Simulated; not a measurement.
Two isomers of C2H6OSi2: A = `[SiH3]C1=CO[SiH2]1`, B = `O=C1C[SiH]1[SiH3]`.

Program: an electronic-structure code. Geometries: PBE0-D4/def2-TZVP. ΔE: electronic, gas phase. CCSD(T)/CBS adds triple-zeta CCSD(T) − MP2 to the extrapolated MP2 energy (def2 sets, frozen cores). DFT in def2-TZVPP. B3LYP here is the variant with VWN-RPA as its local correlation; programs differ in this.

A:

Z-matrix (Å, degrees):
```
Si
O 1 1.717
C 1 2.125 2 40.1
C 1 1.839 2 79.1 3 -0.0
H 1 1.482 2 111.8 3 -118.0
H 1 1.482 2 111.8 3 118.0
H 3 1.089 1 169.9 2 -0.0
Si 4 1.831 1 148.6 2 180.0
H 8 1.488 4 111.1 1 59.8
H 8 1.489 4 109.4 1 -180.0
H 8 1.488 4 111.1 1 -59.8
```

B:

```xyz
11

O     2.285    1.847    0.101
C     1.577    0.894    0.023
C     1.484   -0.473    0.620
Si    0.207   -0.147   -0.763
Si   -2.021    0.030   -0.122
H     1.092   -0.493    1.638
H     2.351   -1.120    0.494
H     0.508   -0.766   -2.079
H    -2.049    0.644    1.231
H    -2.763    0.891   -1.077
H    -2.670   -1.308   -0.065
```

**Question.** Which is lower in electronic energy at CCSD(T)/CBS, and by how much? (Estimate.)

**Answer.** The program gave: A, by 171.5 kJ/mol.

**Question.** Give E(B) − E(A) in kJ/mol with B2PLYP, HF/def2-TZVPP, PBE-D4, CCSD(T)/def2-TZVPP, PBE0-D4, B3LYP-D4, B3LYP. (An estimate is asked.)

**Answer.** Computed: B2PLYP 164.1, HF/def2-TZVPP 196.6, PBE-D4 124.8, CCSD(T)/def2-TZVPP 167.0, PBE0-D4 146.2, B3LYP-D4 154.0, B3LYP 151.6. None reverses the order clearly.

Largest T1 diagnostic: 0.017.

In def2-TZVPP, CCSD(T) changes the Hartree–Fock value by −29.6 kJ/mol (the triples alone add −5.5 kJ/mol) and MP2 changes it by −14.6 kJ/mol. From PBE to PBE0 (25 % exact exchange), in def2-TZVPP and without D4, E(B) − E(A) moves by +21.7 kJ/mol.

Wall-clock times of runs on species here (11 atoms): PBE-D4/def2-TZVPP single point (2 runs), 2.6 to 3.1 s each; PBE0-D4/def2-TZVPP single point (2 runs), 3.2 to 3.8 s each; B3LYP-D4/def2-TZVPP single point (2 runs), 4.2 to 5.5 s each; PBE0-D4/def2-TZVP relaxation (2 runs), 31 to 78 s each; CCSD(T)/def2-TZVPP single point (2 runs), 2.2 to 2.3 min each; PBE0-D4/def2-TZVP vibrational analysis, 2.8 min. They ran on 4 threads of Arm Neoverse V1 or Arm Neoverse V2 (where recorded). Some hosts were shared, so the times are rough. The program was a development build.
